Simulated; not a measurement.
Polarisabilities and homonuclear dispersion coefficients (atomic units). Method: scalar-relativistic Kohn-Sham, LB94 model potential, spin-polarised, spherical densities, finite nucleus; open shells are filled with parallel spins first (spin-orbit coupling, left out, can overturn this in heavy ions); Fermi nuclear charge, rms radius of each element as measured or else 0.836 A^(1/3) + 0.57 fm; computed with a radial shooting solver on a logarithmic mesh with Libxc functionals. Response by self-consistent Sternheimer equations with the Hartree and adiabatic LDA kernel, the relativistic mass of each level held fixed and spin-orbit coupling left out. For heavy and open-shell atoms this level of theory can miss by tens of per cent. "Uncoupled" leaves out the induced potential. Quadrupole and octupole values are given only where no p, d or f shell is open.

\begin{tabular}{lrrrrrrrr}
species & configuration & alpha1 (bohr^3) & alpha1, uncoupled & alpha2 (bohr^5) & alpha3 (bohr^7) & C6 & C8 & recommended alpha1 \\ \hline
Fr & [Rn] 7s1 & 190.0 & 237.7 & 5777 & 139200 & 2651 & 368000 & 317.8 +/- 2.4 \\
Ra+ & [Rn] 7s1 & 78.32 & 107.5 & 2588 & 21390 & 833.4 & 75600 & - \\
Ac2+ & [Rn] 7s1 & 44.43 & 63.88 & - & - & 399.6 & - & - \\
Th3+ & [Rn] 5f1 & 12.28 & 24.03 & - & - & 81.37 & - & - \\
Pa4+ & [Rn] 5f1 & 7.887 & 14.07 & - & - & 54.94 & - & - \\
U5+ & [Rn] 5f1 & 6.068 & 10.58 & - & - & - & - & - \\
Np6+ & [Rn] 5f1 & 4.897 & 8.438 & - & - & - & - & - \\
Pu7+ & [Hg] 5f3 6p4 & 3.980 & 6.920 & - & - & - & - & - \\
Am8+ & [Hg] 5f3 6p4 & 3.282 & 5.626 & - & - & - & - & - \\
\end{tabular}

Recommended values: Schwerdtfeger and Nagle, table of static dipole polarisabilities (2023 update), measured or computed.

Cost: 9 timed runs behind this needed 1.4 to 1.7 s of wall time each (median 1.5 s), on one thread (processor not recorded).
